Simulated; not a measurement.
`N[SiH2][SiH2][SiH3]` + `CS[SiH3]` → `CS[SiH2][SiH2]N` + `[SiH3][SiH3]`  (formal exchange of groups at the Si–Si bond)

Program: an electronic-structure code. Geometries: PBE0-D4/def2-TZVP. ΔE: electronic, gas phase. CCSD(T)/CBS is the MP2 limit (def2-TZVPP, def2-QZVPP) plus CCSD(T) − MP2 in def2-TZVPP, frozen cores. DFT in def2-TZVPP. B3LYP here is the variant with VWN-RPA as its local correlation; programs differ in this. Each species was taken in one conformer, which may not be the lowest.

Is it downhill or uphill in electronic energy at CCSD(T)/CBS, and by how much? (Estimate.)

The program gave: Nearly level: ΔE = +0.1 kcal/mol.

What do these levels give: PBE-D4, r2SCAN-D4, PBE0-D4, B3LYP-D4, ωB97M-V, PBE, r2SCAN, MP2/def2-TZVPP, SCS-MP2/def2-TZVPP, CCSD/def2-TZVPP, CCSD(T)/def2-TZVPP, HF/CBS(def2)? (Best estimate.)

The program gave: PBE-D4 -0.2, r2SCAN-D4 0.2, PBE0-D4 -0.1, B3LYP-D4 -0.3, ωB97M-V 0.0, PBE 0.7, r2SCAN 0.4, MP2/def2-TZVPP 0.3, SCS-MP2/def2-TZVPP 0.6, CCSD/def2-TZVPP 0.6, CCSD(T)/def2-TZVPP 0.4, HF/CBS(def2) 1.6 kcal/mol.

Largest T1 diagnostic among the species: 0.013.

The D4 term adds −1.4 kcal/mol with B3LYP and −0.8 kcal/mol with PBE0; it sums over pairs of atoms, weighted by their polarisabilities, and B3LYP, whose exchange is more repulsive, gets the larger term. In def2-TZVPP, CCSD(T) changes the Hartree–Fock value by −1.1 kcal/mol (the triples alone add −0.2 kcal/mol) and MP2 changes it by −1.2 kcal/mol.

Wall times of runs on species here (8 to 14 atoms): PBE0-D4/def2-TZVPP single point (4 runs), 1.2 to 3.8 s each on 2 to 4 threads, plus one NVIDIA H100 GPU for one of the runs; PBE0-D4/def2-TZVP vibrational analysis (2 runs), 20 to 39 s each on 2 to 4 threads. They ran on AMD EPYC 7R13 or Arm Neoverse V2 (where recorded). Some hosts and some GPUs were shared with other jobs. The program was a development build.
